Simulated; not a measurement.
Computed with an electronic-structure code on PBE0-D4/def2-TZVP structures; ΔE is electronic, products minus reactants. CCSD(T)/CBS is the MP2 limit (def2-TZVPP, def2-QZVPP) plus CCSD(T) − MP2 in def2-TZVPP, frozen cores. This one scheme is used for every species. DFT in def2-TZVPP. def2 core potentials past Kr. For Sn outer-core shells are correlated without core-valence functions, which leaves a few kJ/mol of doubt a bond. One conformer a species, not always the lowest.

Reaction (formal exchange of groups at a C–Si bond): `F[SiH2]C[SiH2]Cl` + `[F][SnH3]` → `F[SiH2][CH2][SnH2][F]` + `[SiH3]Cl`

`F[SiH2]C[SiH2]Cl`:

Cartesian coordinates in Å:
```
F 1.056 2.748 -0.085
Si 1.102 1.182 0.250
C -0.493 0.399 -0.291
Si -0.643 -1.432 -0.001
Cl -2.474 -2.093 -0.669
H 1.296 1.044 1.714
H 2.256 0.604 -0.480
H -0.625 0.585 -1.363
H -1.319 0.895 0.231
H -0.554 -1.754 1.443
H 0.398 -2.178 -0.748
```

`[F][SnH3]`:

Cartesian coordinates in Å:
```
F 1.117 1.126 -0.852
Sn -0.078 -0.079 0.059
H -1.581 0.143 -0.704
H -0.051 0.431 1.682
H 0.594 -1.622 -0.185
```

`F[SiH2][CH2][SnH2][F]`:

Z-matrix (Å, degrees):
```
Si
C 1 1.859
F 1 1.606 2 108.3
H 1 1.480 2 111.2 3 -117.4
H 1 1.480 2 111.2 3 117.4
Sn 2 2.130 1 112.1 3 180.0
H 2 1.093 1 109.9 3 59.5
H 2 1.093 1 110.0 3 -59.5
F 6 1.935 2 101.9 1 0.1
H 6 1.703 2 114.8 1 -112.3
H 6 1.702 2 114.7 1 112.5
```

`[SiH3]Cl`:

Cartesian coordinates in Å:
```
Si 0.083 0.087 0.045
Cl -1.238 -1.308 -0.679
H -0.686 1.264 0.511
H 1.006 0.472 -1.046
H 0.835 -0.516 1.169
```

```json
{"species": "`F[SiH2]C[SiH2]Cl`", "PBE0-D4 energy (Eh)": "-1180.43073"}
{"species": "`[F][SnH3]`", "PBE0-D4 energy (Eh)": "-315.90269"}
{"species": "`F[SiH2][CH2][SnH2][F]`", "PBE0-D4 energy (Eh)": "-745.04622"}
{"species": "`[SiH3]Cl`", "PBE0-D4 energy (Eh)": "-751.28149"}
```

Problem. Work out ΔE.

Solution. ΔE = (-745.04622) + (-751.28149) − (-1180.43073) − (-315.90269) = 0.00571 Eh = +0.16 eV. CCSD(T)/CBS gives +0.04 eV.

Largest T1 diagnostic among the species: 0.014.

In def2-TZVPP, CCSD(T) changes the Hartree–Fock value by −0.06 eV (the triples alone add −0.01 eV) and MP2 changes it by −0.09 eV.

Wall-clock times of runs on species here (5 to 11 atoms): PBE0-D4/def2-TZVPP single point (4 runs), 0.85 to 6 s each on 2 to 4 threads; CCSD(T)/def2-TZVPP single point (4 runs), 2.6 s to 2.6 min each on 2 to 4 threads, plus one NVIDIA H100 GPU for one of the runs; PBE0-D4/def2-TZVP relaxation (4 runs), 4.6 to 38 s each on 2 to 4 threads, plus one NVIDIA H100 GPU for one of the runs; CCSD(T)/def2-QZVPP single point, 24 s on 2 threads. They ran on AMD EPYC 7R13 or Arm Neoverse V2 (where recorded). Some hosts and some GPUs were shared with other jobs. The program was a development build.
